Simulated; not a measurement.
Values are calculated unless marked as measured or tabulated.
Species: the radon ion Rn69+. Configuration: [Ne] 3s2 3p5. Code: a radial shooting solver on a logarithmic mesh with Libxc functionals. Model: Dirac Kohn-Sham, BLYP, spin-unpolarised, spherical densities, finite nucleus; open shells fill j = l - 1/2 first; Fermi nuclear charge, rms radius 5.6915 fm.

Normalised radial functions P(r) = r R(r) (large component), r in bohr:

| r | 1s1/2 | 2p3/2 | 3s1/2 |
|---|---|---|---|
| 0.000803 | 2.0727 | 0.0118 | 0.4278 |
| 0.0009966 | 2.4141 | 0.0176 | 0.4965 |
| 0.001237 | 2.8000 | 0.0262 | 0.5731 |
| 0.001535 | 3.2309 | 0.0390 | 0.6572 |
| 0.001905 | 3.7048 | 0.0579 | 0.7474 |
| 0.002365 | 4.2156 | 0.0856 | 0.8410 |
| 0.002935 | 4.7513 | 0.1259 | 0.9337 |
| 0.003642 | 5.2923 | 0.1842 | 1.0185 |
| 0.004485 | 5.7912 | 0.2638 | 1.0833 |
| 0.005566 | 6.2478 | 0.3798 | 1.1197 |
| 0.006908 | 6.5923 | 0.5409 | 1.1070 |
| 0.008573 | 6.7667 | 0.7600 | 1.0241 |
| 0.01064 | 6.7126 | 1.0502 | 0.8485 |
| 0.01321 | 6.3830 | 1.4217 | 0.5608 |
| 0.01639 | 5.7597 | 1.8763 | 0.1534 |
| 0.02034 | 4.8704 | 2.3998 | -0.3578 |
| 0.02525 | 3.8002 | 2.9532 | -0.9187 |
| 0.03108 | 2.7244 | 3.4482 | -1.4094 |
| 0.03858 | 1.7096 | 3.8248 | -1.7209 |
| 0.04788 | 0.9218 | 3.9490 | -1.6602 |
| 0.05942 | 0.4120 | 3.7325 | -1.0993 |
| 0.07375 | 0.1459 | 3.1639 | -0.0497 |
| 0.09153 | 0.0387 | 2.3452 | 1.2577 |
| 0.1136 | 0.0072 | 1.4735 | 2.3929 |
| 0.141 | 0.0009 | 0.7549 | 2.9081 |
| 0.175 | 0.0001 | 0.3003 | 2.6218 |
| 0.2154 | 0.0000 | 0.0920 | 1.8174 |
| 0.2674 | 0.0000 | 0.0184 | 0.9195 |
| 0.3318 | 0.0000 | 0.0023 | 0.3264 |
| 0.4118 | 0.0000 | 0.0002 | 0.0761 |
| 0.5111 | 0.0000 | 0.0000 | 0.0108 |

1s1/2: eigenvalue -104222 eV, 0 radial nodes, <r> = 0.0150 bohr, 90 % of the charge inside 0.0277 bohr. 2p3/2: eigenvalue -20163 eV, 0 radial nodes, <r> = 0.0597 bohr, 90 % of the charge inside 0.0968 bohr. 3s1/2: eigenvalue -9322.9 eV, 2 radial nodes at r = 0.0176, 0.0744 bohr, <r> = 0.152 bohr, 90 % of the charge inside 0.223 bohr.

The calculation behind this took 0.05 s (wall time) on one thread (processor not recorded).
